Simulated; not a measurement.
Ionisation ladder of caesium, from Cs44+ to Cs54+. Each ion is in the ground configuration listed by NIST, and IE = E(next ion) - E(this ion), with E = 0 for the bare nucleus. Method: Dirac Kohn-Sham, exchange-only PBE, spin-unpolarised, spherical densities, finite nucleus; open shells fill j = l - 1/2 first; Fermi nuclear charge, rms radius 4.8041 fm; computed with a radial shooting solver on a logarithmic mesh with Libxc functionals.

| species | configuration | E (hartree) | IE, Delta-SCF (eV) | <r> HOMO (bohr) | IE, NIST (eV) | kind | error (eV) |
|---|---|---|---|---|---|---|---|
| Cs44+ | [Ne] 3s1 | -5919.6616 | 3490.6 | 0.263 | 3485 | theory | +5.6 |
| Cs45+ | [Ne] | -5791.3852 | 8001.7 | 0.0976 | 7989 | theory | +12.7 |
| Cs46+ | [He] 2s2 2p5 | -5497.3276 | 8241.5 | 0.0968 | 8224 | theory | +17.5 |
| Cs47+ | [He] 2s2 2p4 | -5194.4581 | 8483.2 | 0.0960 | 8484 | theory | -0.8 |
| Cs48+ | [He] 2s2 2p3 | -4882.7061 | 8726.5 | 0.0952 | 8726 | theory | +0.5 |
| Cs49+ | [He] 2s2 2p2 | -4562.0127 | 9373.5 | 0.0892 | 9350 | theory | +23.5 |
| Cs50+ | [He] 2s2 2p1 | -4217.5421 | 9633.5 | 0.0885 | 9629 | theory | +4.5 |
| Cs51+ | [He] 2s2 | -3863.5182 | 10007.6 | 0.106 | 9974 | theory | +33.6 |
| Cs52+ | [He] 2s1 | -3495.7474 | 10212.4 | 0.105 | 10208.8 | theory | +3.7 |
| Cs53+ | [He] | -3120.4474 | 42042 | 0.0260 | 41861.1 | theory | +180.8 |
| Cs54+ | 1s1 | -1575.4370 | 42870 | 0.0258 | 42913.1 | theory | -43.3 |

Reference values: NIST Atomic Spectra Database (exp. = measured, semi-emp. = semi-empirical, theory = theoretical value adopted there). The ionisation energy per charge of the ion left behind rises most, in proportion, at Cs53+ ([He]), from 192.69 to 778.55 eV. Spin polarisation and multiplet splitting are left out, so open shells lie too high by an amount that depends on their filling.

Beside tabulated values, note that spin-unpolarised runs miss the spin-polarisation part of the exchange energy of open shells.

Cost: 11 timed runs behind this took 0.02 to 0.05 s of wall time each (median 0.04 s), on one thread (processor not recorded).
